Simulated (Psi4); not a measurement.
I3In, charge +1, doublet, at a GFN2-xTB geometry (such geometries of metal compounds can be far from the true shape) (a state made from the parent by changing its charge; the spin is typed, not shown lowest) (all electrons, no relativity). Base run: Psi4 1.11 with B3LYP/3-21G.

Psi4 was given this input:
```
memory 2 GB

molecule {
1 2
In   -0.00000000    0.00000000    0.00000000
I     2.59339744   -0.42076413   -0.82340452
I    -0.95084291   -1.26327639    2.25405818
I    -1.64255453    1.68404052   -1.43065366
}

set {
  basis 3-21g
  reference uks
  scf_type pk
}

energy('b3lyp')
print_variables()
```

Each row names what was changed in the base input (with any setting that the change needs).

| change | ΔE vs base (kcal/mol) | <S^2> | SCF cycles | outcome |
|---|---|---|---|---|
| base | 0.000 | 0.752 | 9 | converged |
| charge = 3; multiplicity = 2 | - | - | - | not converged |
| charge = 2; multiplicity = 3 | 318.8 | 2.012 | 15 | converged |
| charge = 0; multiplicity = 1 | -214.6 | 0.000 | 7 | converged |
| charge = 2; multiplicity = 1 | 332.6 | 0.000 | 9 | converged |
| charge = 1; multiplicity = 4 | 65.7 | 3.756 | 15 | converged |
| charge = 1; multiplicity = 6 | 169.5 | 8.753 | 9 | converged |

Open shells are given as the SCF converged; they aren't shown to be the lowest states, and a large step between rows can be another state.

All states are at the same geometry, so the differences are vertical. Another spin state of an ion may lie lower. Anions depend strongly on diffuse functions, and one that lies above the neutral species isn't bound at this level. A row whose <S^2> is well above S(S+1) is a mixture of spin states.
